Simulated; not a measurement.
`[CH3][AlH][B](C)F` + `F[SiH2]N[SiH2]Cl` → `[CH3][AlH][NH][SiH2]Cl` + `CB(F)[SiH2]F`  (redistribution)

Computed with an electronic-structure code on PBE0-D4/def2-TZVP structures; ΔE is electronic, products minus reactants. CCSD(T)/CBS adds triple-zeta CCSD(T) − MP2 to the extrapolated MP2 energy (def2 sets, frozen cores). One conformer a species, not always the lowest.

`[CH3][AlH][B](C)F`:

Cartesian coordinates in Å:
```
C -0.351 -1.588 -1.768
Al -0.503 -1.093 0.122
B 0.688 0.472 1.039
C 0.307 1.987 1.135
F 1.874 0.118 1.556
H 0.406 -1.023 -2.317
H -1.312 -1.446 -2.276
H -0.112 -2.653 -1.865
H -1.585 -1.884 0.995
H 0.988 2.571 1.761
H -0.719 2.123 1.493
H 0.321 2.415 0.124
```

`F[SiH2]N[SiH2]Cl`:

```xyz
10

F     0.299   -2.261   -1.172
Si    0.997   -1.192   -0.210
N     0.341    0.379   -0.396
Si   -0.950    1.100    0.476
Cl   -2.759    0.931   -0.490
H     0.751   -1.626    1.181
H     2.427   -1.173   -0.586
H     0.665    0.899   -1.202
H    -0.704    2.550    0.632
H    -1.067    0.394    1.769
```

`[CH3][AlH][NH][SiH2]Cl`:

Z-matrix (Å, degrees):
```
C
Al 1 1.945
H 1 1.095 2 110.9
H 1 1.095 2 110.7 3 -117.8
H 1 1.093 2 113.1 3 121.2
N 2 1.795 1 119.6 3 -122.0
H 2 1.582 1 124.7 3 57.3
Si 6 1.706 2 128.5 1 -177.3
H 6 1.013 2 116.8 1 -2.1
Cl 8 2.069 6 112.5 2 101.9
H 8 1.479 6 108.5 2 -16.2
H 8 1.482 6 112.0 2 -140.2
```

`CB(F)[SiH2]F`:

Z-matrix (Å, degrees):
```
C
B 1 1.554
H 1 1.096 2 110.4
H 1 1.092 2 113.7 3 123.4
H 1 1.097 2 109.3 3 -114.7
F 2 1.332 1 119.7 3 -127.1
Si 2 2.042 1 124.5 3 53.3
F 7 1.610 2 109.4 1 -0.4
H 7 1.489 2 111.9 1 -119.4
H 7 1.489 2 112.0 1 118.7
```

```json
{"species": "`[CH3][AlH][B](C)F`", "MP2/CBS(def2) energy (Eh)": "-446.88415"}
{"species": "`F[SiH2]N[SiH2]Cl`", "MP2/CBS(def2) energy (Eh)": "-1195.53420"}
{"species": "`[CH3][AlH][NH][SiH2]Cl`", "MP2/CBS(def2) energy (Eh)": "-1087.87309"}
{"species": "`CB(F)[SiH2]F`", "MP2/CBS(def2) energy (Eh)": "-554.56405"}
```

**Question.** Work out ΔE.

**Answer.** ΔE = (-1087.87309) + (-554.56405) − (-446.88415) − (-1195.53420) = -0.01879 Eh = -0.51 eV. CCSD(T)/CBS gives -0.50 eV.

Largest T1 diagnostic among the species: 0.013.

In def2-TZVPP, CCSD(T) changes the Hartree–Fock value by −0.04 eV (the triples alone add −0.01 eV) and MP2 changes it by −0.05 eV.

Wall times of runs on species here (10 to 12 atoms): PBE0-D4/def2-TZVPP single point (4 runs), 1.8 to 5.5 s each; PBE0-D4/def2-TZVP vibrational analysis, 1.9 min; CCSD(T)/def2-TZVPP single point (4 runs), 70 s to 4.2 min each; PBE0-D4/def2-TZVP relaxation (4 runs), 33 s to 5.7 min each. They ran on 4 threads of various Arm Neoverse and Intel Xeon processors (where recorded). Some hosts were shared, and the program was a development build.
